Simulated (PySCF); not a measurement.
Compound: C6H8FO2 (doublet state).
SMILES with atom numbers: `[H]/[C:1]=[C:2](/[CH2:3][F:4])[CH2:5][O:6][C:7]([CH3:8])=[O:9]` (hydrogens: H10 on C1; H11, H12 on C3; H13, H14 on C5; H15, H16, H17 on C8)

Structure used (GFN2-xTB), in Å, numbered top down from 1:
```
atom  x, y, z in Å
C1    -1.840    0.854    1.123
C2    -1.531    0.109    0.113
C3    -2.202   -1.206   -0.196
F4    -2.661   -1.223   -1.494
C5    -0.376    0.447   -0.847
O6     0.838   -0.111   -0.369
C7     1.514    0.592    0.553
C8     2.770   -0.127    0.963
O9     1.153    1.659    0.972
H10   -1.519    1.764    1.572
H11   -1.486   -2.032   -0.110
H12   -3.065   -1.376    0.453
H13   -0.563   -0.010   -1.819
H14   -0.273    1.532   -0.934
H15    2.780   -0.238    2.044
H16    2.824   -1.098    0.481
H17    3.630    0.476    0.680
```

The hyperfine couplings belong to this conformer and change with its torsions.

Computed, not measured: UKS B3LYP, pcH-1 on C F H O, non-relativistic, mean-field spin-orbit, GIAO in PySCF. One conformer (not necessarily the lowest) at the GFN2-xTB geometry, without solvent, vibrations or thermal averaging. The geometry wasn't refined by DFT: couplings that depend on bond lengths, twists or pyramidal angles can differ widely from those at the functional's own minimum. No stability test was run, so a lower SCF solution isn't excluded.

Problem. Where do the isotropic ENDOR lines of F4, H10, H13/H14 and H11/H12 fall at 336.4 mT, to first order?

Solution. ν± = |νn ± a/2|, one line for each electron-spin manifold; νn = |g_N| × 7.62259 MHz/T × B.

| nuclei | isotope | g_N | νn (MHz) | a_iso (MHz) | lower line (MHz) | upper line (MHz) |
| --- | --- | --- | --- | --- | --- | --- |
| F4 | 19F | 5.2577 | 13.48 | -9.11 | 8.93 | 18.04 |
| H10 | 1H | 5.5857 | 14.32 | 45.79 | 8.57 | 37.22 |
| H13/H14 | 1H | 5.5857 | 14.32 | 4.54 | 12.05 | 16.59 |
| H11/H12 | 1H | 5.5857 | 14.32 | -3.62 | 12.52 | 16.13 |

Problem. Which pairs are centred on the nuclear Larmor frequency, and which on half the coupling?

Solution. Centred on νn, since |a| < 2νn: F4, H13/H14 and H11/H12. Centred on |a|/2 and split by 2νn: H10.

Means are taken over nuclei equivalent by connectivity, which assumes that they swap fast. The 1H value of +4.5 MHz is a mean of couplings from -6.8 to 15.9 MHz in this one geometry, not an average over conformers.

The Mulliken spin populations are largest on C1 (+1.04), C2 (-0.18) and C5 (+0.07). C1 is the only atom above +0.15. The positive populations add up to 1.18 and the negative ones to -0.18, together 2S = 1.

Timing: the PySCF run behind this (17 atoms in its input) took 2.6 min on one thread of Arm Neoverse N1, with a peak memory of 1.1 GiB. The host was shared with other jobs.
